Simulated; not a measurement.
Isolated molecules relaxed with PBE0-D4/def2-TZVP; ΔE leaves out vibrations. CCSD(T)/CBS is the MP2 limit (def2-TZVPP, def2-QZVPP) plus CCSD(T) − MP2 in def2-TZVPP, frozen cores. DFT in def2-TZVPP. HSE06 is defined as in plane-wave codes. For Br outer-core shells are correlated without core-valence functions, which leaves a few kJ/mol of doubt a bond. Scalar relativity is left out up to krypton. One conformer a species, not always the lowest.

`CB(C)[SiH2]N` + `Cl[SiH2]Br` → `CB[SiH2]N` + `C[SiH](Cl)Br`  (redistribution)

`CB(C)[SiH2]N`:

```xyz
15

C    -0.370    1.691    0.002
B     0.415    0.364    0.252
C     1.839    0.406    0.897
Si   -0.383   -1.441   -0.221
N    -1.865   -1.509   -1.119
H     0.254    2.587   -0.058
H    -1.000    1.817    0.899
H    -1.065    1.664   -0.841
H     2.156   -0.504    1.411
H     2.528    0.529    0.045
H     2.008    1.272    1.545
H     0.613   -2.221   -1.018
H    -0.597   -2.179    1.064
H    -2.698   -1.087   -0.740
H    -1.835   -1.388   -2.118
```

`Cl[SiH2]Br`:

```xyz
5

Cl    0.175    1.775    0.859
Si   -0.147   -0.059    0.023
Br    1.673   -0.768   -1.002
H    -1.225    0.065   -0.978
H    -0.477   -1.013    1.099
```

`CB[SiH2]N`:

Z-matrix (Å, degrees):
```
C
B 1 1.555
H 1 1.091 2 116.6
H 1 1.102 2 106.0 3 -119.8
H 1 1.095 2 111.8 3 127.0
Si 2 2.013 1 122.7 3 11.2
H 2 1.204 1 117.3 3 -172.6
N 6 1.726 2 111.4 1 -169.8
H 6 1.493 2 111.6 1 -49.2
H 6 1.505 2 106.3 1 64.3
H 8 1.007 6 118.8 2 -38.1
H 8 1.007 6 120.8 2 179.0
```

`C[SiH](Cl)Br`:

Cartesian coordinates in Å:
```
C 0.086 0.580 0.860
Si -0.200 -0.492 -0.618
Cl -0.535 0.676 -2.269
Br 1.579 -1.762 -0.980
H 0.262 -0.038 1.743
H 0.955 1.221 0.702
H -0.788 1.211 1.038
H -1.360 -1.397 -0.475
```

```csv
level,ΔE (kcal/mol)
PBE0-D4,-2.1
CAM-B3LYP-D4,-2.3
B2PLYP,-2.5
PBE,-1.7
HSE06,-2.2
RPA@PBE/def2-TZVPP,-2.0
SCS-MP2/def2-TZVPP,-2.8
CCSD/def2-TZVPP,-2.5
```

What does CCSD(T)/CBS give? (Best estimate.)

Computed: -2.7 kcal/mol. The listed levels differ from it by 0.6, 0.4, 0.2, 1.0, 0.5, 0.7, -0.1, 0.2 kcal/mol.

Largest T1 diagnostic among the species: 0.011.

Leaving LDA and LC-ωPBE aside and taking each functional with its dispersion term where it has one, the values, not all of them listed here, spread over 1.1 kcal/mol, from BHLYP-D4 to PBE-D4. At CCSD(T), def2-SVP lies +2.0 kcal/mol from the extrapolated value and def2-TZVPP +0.3 kcal/mol.

CCSD(T)/CBS has its own doubt, a few kJ/mol and more with outer-core shells, so smaller differences from it don't rank the levels.

Wall-clock times of runs on species here (5 to 15 atoms): PBE-D4/def2-TZVPP single point (4 runs), 1.8 to 3.6 s each; PBE0-D4/def2-TZVPP single point (4 runs), 2.1 to 4.1 s each; CAM-B3LYP-D4/def2-TZVPP single point (4 runs), 3.1 to 4.8 s each; B3LYP-D4/def2-TZVPP single point (4 runs), 3.4 to 7 s each; PBE0-D4/def2-TZVP relaxation (4 runs), 13 s to 2.5 min each; CCSD(T)/def2-TZVPP single point (4 runs), 11 s to 9.4 min each. They ran on 2 to 4 threads of Arm Neoverse V2 or Intel Xeon Platinum 8488C (where recorded). Some hosts were shared, so the times are rough. The program was a development build.
